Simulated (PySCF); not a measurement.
Correlation energy of At (astatine, neutral)

[Xe] 4f14 5d10 6s2 6p5, 2P determinant. Calculation: PySCF 2.14, in cc-pVTZ-PP with ECP60MDF (5s4p3d1f, 39 functions); scalar relativity through the core potential. Frozen: 5s2 5p6 5d10; 7 electrons correlated.

MP2 pair energies summed by pair of shells (mhartree):

| pair | energy | share (%) |
| --- | --- | --- |
| 6p-6p | -61.53 | 62.4 |
| 6s-6p | -31.70 | 32.1 |
| 6s-6s | -5.40 | 5.5 |

Total MP2 correlation energy: -98.63 mhartree.

Same-spin part -22.63 and opposite-spin part -76.01 mhartree; SCS-MP2 scales them by 1/3 and 6/5 to -98.75 mhartree.

```csv
level,correlation energy (mhartree)
CCSD,-114.27
(T),-3.13
CCSD(T),-117.40
```

Diagnostics: T1 = 0.0060, D1 = 0.0169, largest double amplitude 0.040.

Q: Is a single reference adequate?

A: Yes, within this model without spin-orbit coupling: T1 lies below 0.03 and no double amplitude reaches 0.07.

Of two timed runs behind this, the shorter needed 0.01 s of wall time and the longer 0.32 s, on one thread of AMD EPYC 9R14. The hosts were shared with other jobs. Work shared with other runs, such as the integrals, isn't counted.
